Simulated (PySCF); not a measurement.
Two-component Hartree-Fock for Cm⁷⁸⁺ (curium, charge +78)

Start: [Ar]. Calculated with PySCF 2.14 in an even-tempered Gaussian basis (17 s from 31 bohr⁻², ratio 2.4; 15 p from 41 bohr⁻², ratio 2.4; 4 d from 140 bohr⁻², ratio 2.6; 4 f from 220 bohr⁻², ratio 2.6): generalised Hartree-Fock with the X2C-1e Hamiltonian and a Gaussian nucleus; one run each with spin-orbit coupling (SO) switched off, then screened by Boettger's factors.

| spinor shell | electrons | ε, spin-free (eV) | ε, screened SO (eV) | weight of nominal j (screened SO) | rms radius, screened SO (bohr) |
| --- | --- | --- | --- | --- | --- |
| 1s1/2 | 2 | -136103.5 | -136007.0 | 1.000 | 0.0143 |
| 2s1/2 | 2 | -31528.9 | -31500.1 | 1.000 | 0.0574 |
| 2p1/2 | 2 | -27108.9 | -30690.7 | 1.000 | 0.0479 |
| 2p3/2 | 4 | -27108.9 | -25880.3 | 1.000 | 0.0576 |
| 3s1/2 | 2 | -12384.1 | -12375.6 | 1.000 | 0.140 |
| 3p1/2 | 2 | -11100.2 | -12045.9 | 1.000 | 0.132 |

Question: Where does 3p3/2 lie, and what is the 3p spin-orbit splitting (screened SO)?

Answer: At -10764.4 eV, 1281.4 eV above 3p1/2.

```
   quantity     spin-free   screened SO
E (hartree)  -23520.46747  -23629.63076
        M_J             0             0
       ⟨J²⟩         0.000         0.000
       ⟨L²⟩         0.000         0.191
       ⟨S²⟩         0.000         0.191
```

Breit and QED terms are absent; they matter most for the inner s and p1/2 levels.

Densities and radii are taken from the X2C orbitals without a picture-change correction, which distorts them close to the nucleus.

Without spin-orbit coupling the j labels of p, d and f shells carry no meaning; the spin-free column gives the mean over the occupied spinors of each nl shell.
